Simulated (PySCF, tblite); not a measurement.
Isomers of C6H5NP2. Level: GFN2-xTB in tblite, geometry and Hessian alike; calculated harmonic values, unscaled, isolated species. Errors from tens to a few hundred cm⁻¹ against measured bands are possible. One conformer each.

Electronic energies: PBE0/pcSseg-1 single points on the GFN2-xTB geometries (PySCF, gas phase).

```tsv
SMILES	electronic energy, lowest = 0 (kJ/mol)
Cc1pcpcc1C#N	8.6
Cc1cpcpc1C#N	0.0
Cc1pcc(C#N)cp1	15.3
Cc1pccpc1C#N	14.5
Cc1cpc(C#N)pc1	0.4
```

**Question.** How do GFN2-xTB zero-point energies change the relative energies?

**Answer.** 
```csv
SMILES,ZPE (kJ/mol),of it from modes above 1550 cm⁻¹,electronic (kJ/mol),"with ZPE, lowest = 0 (kJ/mol)",lowest mode (cm⁻¹),rings
Cc1cpcpc1C#N,241.0,104.3,0.0,0.0,70,1
Cc1cpc(C#N)pc1,241.0,104.4,0.4,0.4,26,1
Cc1pcpcc1C#N,240.5,104.1,8.6,8.1,79,1
Cc1pccpc1C#N,240.4,104.0,14.5,13.9,78,1
Cc1pcc(C#N)cp1,240.0,104.3,15.3,14.3,28,1
```

The zero-point energies span 1.0 kJ/mol, from `Cc1pcc(C#N)cp1` to `Cc1cpc(C#N)pc1`. The order is unchanged.

**Question.** And how do the electronic energies of GFN2-xTB itself compare?

**Answer.** `Cc1cpcpc1C#N` 0.7; `Cc1cpc(C#N)pc1` 0.0; `Cc1pcpcc1C#N` 12.0; `Cc1pccpc1C#N` 7.1; `Cc1pcc(C#N)cp1` 19.7 kJ/mol, lowest = 0. Against the energies above, taken from the same isomer `Cc1cpcpc1C#N`, the largest difference is 8.1 kJ/mol.

**Question.** What do entropy and thermal enthalpy add at 298.15 K and 1 bar (rigid rotor, harmonic oscillator, one conformer each)?

**Answer.** 
```tsv
SMILES	point group	symmetry number	S (J/(mol K))	H − H(0) (kJ/mol)	ZPE + H − H(0) − TS (kJ/mol)
Cc1cpcpc1C#N	Cs	1	399.6	26.83	148.7
Cc1cpc(C#N)pc1	Cs	1	411.1	27.29	145.7
Cc1pccpc1C#N	Cs	1	398.9	26.91	148.3
Cc1pcc(C#N)cp1	Cs	1	410.8	27.36	144.8
```

Not tabulated: `Cc1pcpcc1C#N` (point group not settled).

Wall time of the runs with 14 atoms in the input, where recorded: PBE0/pcSseg-1 NMR shielding in PySCF (5 runs), 32 s to 1.9 min each. They ran on one thread of various Arm Neoverse and Intel Xeon processors (where recorded). Some hosts were shared with other jobs.
